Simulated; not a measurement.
`C[Se][GeH2][Cl]` + `S[SiH2]Cl` → `Cl[SiH2][S][GeH2][Cl]` + `C[SeH]`  (ligand exchange at a Ge–Se bond)

Program: an electronic-structure code. Geometries: PBE0-D4/def2-TZVP. ΔE: electronic, gas phase. CCSD(T)/CBS adds triple-zeta CCSD(T) − MP2 to the extrapolated MP2 energy (def2 sets, frozen cores). Functionals use def2-TZVPP. B3LYP here is the variant with VWN-RPA as its local correlation; programs differ in this. For Ge, Se outer-core shells are correlated without core-valence functions, which leaves a few kJ/mol of doubt a bond. Scalar relativity is left out up to krypton. One conformer a species, not always the lowest.

```tsv
level	ΔE (kJ/mol)	difference from CCSD(T)/CBS
PBE-D4	9.4	0.7
r2SCAN-D4	9.4	0.7
PBE0-D4	8.4	-0.3
B3LYP-D4	8.1	-0.6
ωB97X-V	7.3	-1.4
ωB97M-V	7.4	-1.3
B2PLYP	11.3	2.6
PBE	13.2	4.5
r2SCAN	10.5	1.8
PBE0	11.9	3.2
B3LYP	14.3	5.6
HF/def2-TZVPP	11.8	3.1
MP2/def2-TZVPP	7.2	-1.5
SCS-MP2/def2-TZVPP	7.7	-1.0
CCSD/def2-TZVPP	8.9	0.2
CCSD(T)/def2-TZVPP	7.9	-0.8
HF/def2-QZVPP	11.5	2.8
MP2/def2-QZVPP	7.6	-1.1
SCS-MP2/def2-QZVPP	7.8	-0.9
HF/CBS(def2)	11.5	2.8
MP2/CBS(def2)	8.0	-0.7
CCSD/CBS(def2)	9.7	1.0
CCSD(T)/CBS	8.7	0
```

Largest T1 diagnostic among the species: 0.010.

In def2-TZVPP, CCSD(T) changes the Hartree–Fock value by −4.0 kJ/mol (the triples alone add −1.1 kJ/mol) and MP2 changes it by −4.6 kJ/mol. The D4 term adds −6.2 kJ/mol with B3LYP and −3.5 kJ/mol with PBE0; it sums over pairs of atoms, weighted by their polarisabilities, and B3LYP, whose exchange is more repulsive, gets the larger term.

CCSD(T)/CBS has its own doubt, a few kJ/mol and more with outer-core shells, so smaller differences from it don't rank the levels.

Wall-clock times of runs on species here (6 to 9 atoms): PBE-D4/def2-TZVPP single point (4 runs), 1.6 to 14 s each on 2 to 4 threads, plus one NVIDIA H100 GPU for one of the runs; PBE0-D4/def2-TZVP vibrational analysis (3 runs), 43 s to 2.1 min each on 2 to 4 threads. They ran on AMD EPYC 7R13 or Intel Xeon Platinum 8581C (where recorded). Some hosts and some GPUs were shared, so the times are rough. The program was a development build.
